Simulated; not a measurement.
Program: an electronic-structure code.

Input file:

```yaml
crystal:
  periodic: [false, false, false]
  atoms:
    - { symbol: Cl, position_ang: [1.493195, -1.668012, 2.452082] }
    - { symbol: C, position_ang: [0.571919, -1.085987, 1.172894] }
    - { symbol: Si, position_ang: [0.55713, -0.649181, -0.462202] }
    - { symbol: Cl, position_ang: [-1.139481, 0.360198, -1.005022] }
basis:
  gaussian: { orbitals: def2-SVP }
hamiltonian:
  xc: lda
md:
  timestep: -0.5
  n_steps: 25
  ensemble: nve
  temperature: 500.0
  initial_velocities: maxwell_boltzmann
  seed: 299005
scf:
  lower_state_search: "off"
```

Launched with:

```bash
$ dft run input.yaml --threads 1 --pin off --max-ram 2048MiB --backend cpu --events-out ev --progress --plain --runs-dir out
```

Question: Does this input run?

Answer: The input was rejected before any iteration.

```
Error: invalid value for `md.timestep`: must be finite and > 0; got -0.5 fs
```

The LDA/def2-SVP dynamics run behind this (4 atoms in its input) lasted 0.03 s of wall time on one thread of Arm Neoverse V1. The host was shared, so the time is rough. The program was a development build.
